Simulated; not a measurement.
The gradient vanishes at this geometry of ClH5O2Si2 (drawn as O[Si](O)([SiH3])Cl) (point group Cs).

```xyz
10

O      1.1325    -1.5079     0.2713
Si     0.6263     0.0147    -0.0341
O      1.1164     1.1104     1.0741
Si    -1.7029     0.0112    -0.0905
Cl     1.4463     0.5817    -1.8548
H      2.0071    -1.7774    -0.0157
H      1.9712     1.5319     0.9670
H     -2.1872     1.3753    -0.4241
H     -2.2415    -0.3943     1.2340
H     -2.1680    -0.9457    -1.1272
```
Charge 0, spin multiplicity 1.

Task: A frequency calculation with PBE0/def2-TZVP, restricted follows. What does it show?

Result: First-order saddle, 120i cm⁻¹. Harmonic wavenumbers (cm⁻¹): 120i, 91, 108, 155, 232, 257, 277, 295, 438, 508, 531, 552, 775, 807, 855, 919, 932, 937, 970, 2227, 2239, 2241, 3908, 3911. The lowest imaginary mode moves mainly H7, H6. Stepping along it and relaxing lowers the energy by 2.06 kJ/mol: the bonds are kept (that point against this one: another conformation, H–O–Si–O torsions 48/149° against 84/87°), and the point group is then C1 (minimum).
